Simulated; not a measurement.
Isolated molecules relaxed with PBE0-D4/def2-TZVP; ΔE leaves out vibrations. CBS: MP2 limit from def2 TZ/QZ plus the TZ coupled-cluster correction, frozen cores. This one scheme is used for every species. Functionals use def2-TZVPP. For Ga outer-core shells are correlated without core-valence functions, which leaves a few kJ/mol of doubt a bond. Scalar relativity is left out up to krypton. Each species was taken in one conformer, which may not be the lowest.

Consider the formal exchange of groups at a Ga–B bond: `C[BH][Ga]([CH3])[F]` + SiH₄ → `[CH3][Ga]([F])[SiH3]` + `BC`.

| level | ΔE (kcal/mol) | difference from CCSD(T)/CBS |
| --- | --- | --- |
| r2SCAN-D4 | -7.6 | -0.8 |
| PBE0-D4 | -7.9 | -1.1 |
| ωB97X-V | -7.1 | -0.3 |
| ωB97M-V | -7.1 | -0.3 |
| r2SCAN | -7.6 | -0.8 |
| HF/def2-TZVPP | -7.7 | -0.9 |
| CCSD/def2-TZVPP | -6.8 | 0.0 |
| CCSD(T)/def2-TZVPP | -6.7 | 0.1 |
| HF/def2-QZVPP | -7.8 | -1.0 |
| CCSD/CBS(def2) | -6.8 | 0.0 |
| CCSD(T)/CBS | -6.8 | 0 |

Largest T1 diagnostic among the species: 0.014.

In def2-TZVPP, CCSD(T) changes the Hartree–Fock value by +1.0 kcal/mol (the triples alone add +0.0 kcal/mol) and MP2 changes it by +1.1 kcal/mol.

CCSD(T)/CBS has its own doubt, a few kJ/mol and more with outer-core shells, so smaller differences from it don't rank the levels.

Wall times of runs on species here (5 to 12 atoms): PBE0-D4/def2-TZVPP single point (4 runs), 0.45 to 4.1 s each; wB97X-V/def2-TZVPP single point (4 runs), 1.9 to 11 s each; PBE0-D4/def2-TZVP relaxation (4 runs), 2 to 92 s each; CCSD(T)/def2-TZVPP single point (4 runs), 1 s to 6.2 min each. They ran on 2 to 4 threads of Arm Neoverse V1 (where recorded). Some hosts were shared, so the times are rough. The program was a development build.
